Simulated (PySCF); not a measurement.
Someone meant to run BHANDHLYP/6-31G in PySCF on C2H8GeO, singlet, geometry from GFN2-xTB.

Here is a job for PySCF.
```python
from pyscf import gto, scf, dft

mol = gto.Mole()
mol.atom = '''
    Ge    0.01770212   -0.13770709    0.24265942
    C     1.59133029   -0.49101555   -0.91230913
    C    -1.70253583   -0.49921838   -0.67667500
    O     0.05055986    1.53999850    0.76037270
    H     0.11545684   -0.81406125    1.58560121
    H     1.49709340    0.04253717   -1.85565602
    H     2.50370716   -0.16103191   -0.42392034
    H     1.68451556   -1.54908347   -1.13174197
    H    -2.53772611   -0.17358678   -0.06327005
    H    -1.74618449    0.03446032   -1.62364083
    H    -1.82076323   -1.55781279   -0.88098396
    H     0.00018725    2.20662110    0.07943379
'''
mol.basis = '6-31g'
mol.verbose = 3
mol.build()

mf = dft.RKS(mol)
mf.xc = '50*HF + 0.5*B88, LYP'
mf.kernel()
```

What the program printed (banner, timings and long lists left out):

```
converged SCF energy = -7803.33875250923
```

Task: Find the mistake and give the fix.

Result: Exact exchange was typed in per cent. The run ends without an error, but with the wrong result: -7803.33875 Eh against -2232.77429 Eh for the correct input (-5570.56 Eh). Signs: functional in use 50*HF + 0.5*B88, LYP in place of bhandhlyp. Mend: '0.5*HF + 0.5*B88, LYP'.
```diff
 mf = dft.RKS(mol)
-mf.xc = '50*HF + 0.5*B88, LYP'
+mf.xc = 'bhandhlyp'
 mf.kernel()
```
